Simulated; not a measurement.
Values are calculated unless marked as measured or tabulated.
Species: Og. Configuration: [Rn] 5f14 6d10 7s2 7p6 (a chosen configuration; the ground configuration is not known). Code: a radial shooting solver on a logarithmic mesh with Libxc functionals. Model: scalar-relativistic Kohn-Sham, PBE, spin-polarised, spherical densities, point nucleus.

Unscreened Slater integrals over Kohn-Sham orbitals (hartree). They are taken over the spin-up orbitals.

integral,value
"F0(7p,7p)",0.33459
"F2(7p,7p)",0.18100
"F0(7p,7s)",0.39011
"G1(7p,7s)",0.17624
"F0(7p,6d)",0.41104
"F2(7p,6d)",0.13960
"G1(7p,6d)",0.052998
"G3(7p,6d)",0.044728
"F0(7p,6p)",0.42282
"F2(7p,6p)",0.10562
"G0(7p,6p)",0.015451
"G2(7p,6p)",0.021836
"F0(7s,7s)",0.50814
"F0(7s,6d)",0.57082
"G2(7s,6d)",0.19196
"F0(7s,6p)",0.60517
"G1(7s,6p)",0.085335
"F0(6d,6d)",0.69240
"F2(6d,6d)",0.37423
"F4(6d,6d)",0.25503
"F0(6d,6p)",0.77107
"F2(6d,6p)",0.39441
"G1(6d,6p)",0.45354
"G3(6d,6p)",0.28895
"F0(6p,6p)",0.89731
"F2(6p,6p)",0.49298

Run time: the calculation behind this took 0.42 s of wall time on one thread (processor not recorded).
